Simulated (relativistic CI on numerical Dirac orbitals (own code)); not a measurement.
## Sensitivity of the levels of Fm21+ to α and to the nuclear radius

Computed by Dirac-Coulomb-Breit CI, separate exchange-only KLI orbitals for each configuration, derivatives by finite differences, unscaled Slater integrals, QED left out (own radial code, finite nucleus).

Configuration list (outside the closed core [Xe] 4f14): 5d10.6s, 5d10.5f, 5d10.6p, 5d10.6d, 5d9.6s.5f, 5d10.6f, 5d9.5f2, 5d9.6s2. Levels of other configurations are missing.

With x = (α/α₀)² − 1 an excitation energy changes as ω = ω₀ + qx; K = 2q/ω₀ is the relative enhancement. Terms are leading LS components, so labels can repeat. The field-shift factor is F = δν/δ⟨r²⟩ for the transition from the lowest level.

Lowest level 5d10.6s 2S_1/2.

```tsv
Level	ω₀ (cm⁻¹)	q (cm⁻¹)	K	F (GHz/fm²)
5d10.5f 2F°_5/2	119295	636600	10.7	-2660
5d10.5f 2F°_7/2	145730	658500	9.04	-2650
5d10.6p 2P°_1/2	273189	76050	0.557	-2220
5d10.6p 2P°_3/2	554499	503500	1.82	-2580
5d10.6d 2D_3/2	976152	523500	1.07	-2570
5d10.6d 2D_5/2	1023843	557400	1.09	-2500
5d9.6s2 2D_5/2	1084963	-642500	-1.18	2720
5d9.6s.5f 4P°_1/2	1130246	-18570	-0.0329	120
5d9.6s.5f 4P°_3/2	1143492	-13920	-0.0243	120
5d9.6s.5f 2P°_1/2	1156720	-6429	-0.0111	70.9
5d9.6s.5f 4D°_5/2	1165830	-12380	-0.0212	125
5d9.6s.5f 4H°_11/2	1168534	-17260	-0.0295	118
5d9.6s.5f 2H°_9/2	1171956	-15180	-0.0259	105
```

At this charge transitions that keep the count of f electrons are usually good to a few per cent. Levels that differ in their count of f electrons can be misplaced by several ten thousand cm⁻¹, since the correlation energy of f electrons is missing or only estimated; rates across such gaps can be off by orders of magnitude.
